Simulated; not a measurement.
`FC1NB[SiH2]1`, charge 0, multiplicity 1.

Give a relaxed structure at PBE0-D4/def2-TZVP. (Best estimate.)

The program gave:
Z-matrix (Å, degrees):
```
C
N 1 1.444
F 1 1.386 2 110.9
Si 1 1.943 2 89.4 3 -118.2
H 1 1.094 2 112.6 3 118.9
B 2 1.400 1 110.3 3 119.8
H 2 1.014 1 120.1 3 -62.8
H 4 1.486 1 112.2 2 116.3
H 4 1.489 1 114.8 2 -118.5
H 6 1.191 2 125.2 1 176.1
```
This is one stationary point; other conformers may exist.

Wall-clock time of a run on this molecule (10 atoms): PBE0-D4/def2-TZVP relaxation, 9 s. It ran on 4 threads of AMD EPYC 9R45. The host was shared, so the time is rough. The program was a development build.
